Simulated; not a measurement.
Reactions of `CC(C)[Te]B(O)O`.

Calculated with an electronic-structure code (gas phase, PBE0-D4/def2-TZVP geometries, no zero-point term in ΔE). CBS: MP2 limit from def2 TZ/QZ plus the TZ coupled-cluster correction, frozen cores. This one scheme is used for every species, atoms too. DFT in def2-TZVPP. Open shells (•) are unrestricted, without spin–orbit coupling. Spin–orbit coupling would lower the free atoms: a little for B, C, O; strongly for Te. def2 core potentials past Kr. Bonds to In, Te are less sure, by a few kJ/mol each and by 10 to 20 or more in all where they break to atoms, as the def2 sets lack core-valence functions. Each species was taken in one conformer, which may not be the lowest.

```json
{"reaction": "`CC(C)[Te]B(O)O` → `C[CH]C`• + `OB(O)[Te]`•", "MP2/CBS(def2) (kcal/mol)": "69.3", "HF/CBS(def2) (kcal/mol)": "24.1", "ωB97X-V (kcal/mol)": "57.5", "CCSD(T)/CBS(def2) (kcal/mol)": "63.0"}
{"reaction": "`CC(C)[Te]B(O)O` + `C[SiH2][TeH]` → `C[SiH2][Te]B(O)O` + `CC(C)[TeH]`", "MP2/CBS(def2) (kcal/mol)": "0.1", "HF/CBS(def2) (kcal/mol)": "-0.4", "ωB97X-V (kcal/mol)": "0.2", "CCSD(T)/CBS(def2) (kcal/mol)": "0.3"}
{"reaction": "`CC(C)[Te]B(O)O` + `CCS` → `CCSC(C)C` + `OB(O)[TeH]`", "MP2/CBS(def2) (kcal/mol)": "5.7", "HF/CBS(def2) (kcal/mol)": "2.5", "ωB97X-V (kcal/mol)": "2.7", "CCSD(T)/CBS(def2) (kcal/mol)": "4.8"}
{"reaction": "`CC(C)[Te]B(O)O` + H₂ → `CC[Te]B(O)O` + CH₄", "MP2/CBS(def2) (kcal/mol)": "-12.6", "HF/CBS(def2) (kcal/mol)": "-20.3", "ωB97X-V (kcal/mol)": "-15.4", "CCSD(T)/CBS(def2) (kcal/mol)": "-14.2"}
{"reaction": "`CC(C)[Te]B(O)O` + `C[SiH3]` → `C[SiH2][Te]B(O)O` + propane", "MP2/CBS(def2) (kcal/mol)": "-21.9", "HF/CBS(def2) (kcal/mol)": "-25.7", "ωB97X-V (kcal/mol)": "-22.9", "CCSD(T)/CBS(def2) (kcal/mol)": "-21.6"}
{"reaction": "`CC(C)[Te]B(O)O` → `OB(O)[TeH]` + propene", "MP2/CBS(def2) (kcal/mol)": "32.9", "HF/CBS(def2) (kcal/mol)": "15.8", "ωB97X-V (kcal/mol)": "28.2", "CCSD(T)/CBS(def2) (kcal/mol)": "28.4"}
{"reaction": "`CC(C)[Te]B(O)O` → B• + 3 C• + 9 H• + 2 O• + Te•", "MP2/CBS(def2) (kcal/mol)": "1545.3", "HF/CBS(def2) (kcal/mol)": "1105.4", "ωB97X-V (kcal/mol)": "1509.9", "CCSD(T)/CBS(def2) (kcal/mol)": "1514.7"}
{"reaction": "`CC(C)[Te]B(O)O` + SiH₄ → `OB(O)[Te][SiH3]` + propane", "MP2/CBS(def2) (kcal/mol)": "-19.8", "HF/CBS(def2) (kcal/mol)": "-24.1", "ωB97X-V (kcal/mol)": "-21.6", "CCSD(T)/CBS(def2) (kcal/mol)": "-20.0"}
{"reaction": "`CC(C)[Te]B(O)O` + CH₄ → `C[Te]B(O)O` + propane", "MP2/CBS(def2) (kcal/mol)": "5.4", "HF/CBS(def2) (kcal/mol)": "-1.5", "ωB97X-V (kcal/mol)": "2.3", "CCSD(T)/CBS(def2) (kcal/mol)": "3.8"}
{"reaction": "`CC(C)[Te]B(O)O` + `[OH][In]([Cl])[Cl]` → `CC(C)[O][In]([Cl])[Cl]` + `OB(O)[TeH]`", "MP2/CBS(def2) (kcal/mol)": "14.3", "HF/CBS(def2) (kcal/mol)": "6.8", "ωB97X-V (kcal/mol)": "8.2", "CCSD(T)/CBS(def2) (kcal/mol)": "11.1"}
```

Largest T1 diagnostic: 0.014, for `[OH][In]([Cl])[Cl]`.

Wall times of runs on species here (2 to 18 atoms): PBE0-D4/def2-TZVPP single point (20 runs), 0.05 to 10 s each on 2 to 4 threads, plus one NVIDIA H100 GPU for 5 of the runs; wB97X-V/def2-TZVPP single point (20 runs), 0.15 to 19 s each on 2 to 4 threads, plus one NVIDIA H100 GPU for 5 of the runs; CCSD(T)/def2-TZVPP single point (20 runs), 0.1 s to 6.4 min each on 2 to 4 threads, plus one NVIDIA H100 GPU for 5 of the runs; PBE0-D4/def2-TZVP relaxation (20 runs), 0.15 s to 1.9 min each on 2 to 4 threads, plus one NVIDIA H100 GPU for 5 of the runs; PBE0-D4/def2-TZVP vibrational analysis (16 runs), 0.15 s to 3 min each on 2 to 4 threads, plus one NVIDIA H100 GPU for one of the runs. They ran on various AMD EPYC, Arm Neoverse and Intel Xeon processors (where recorded). Some hosts and some GPUs were shared, so the times are rough. The program was a development build.
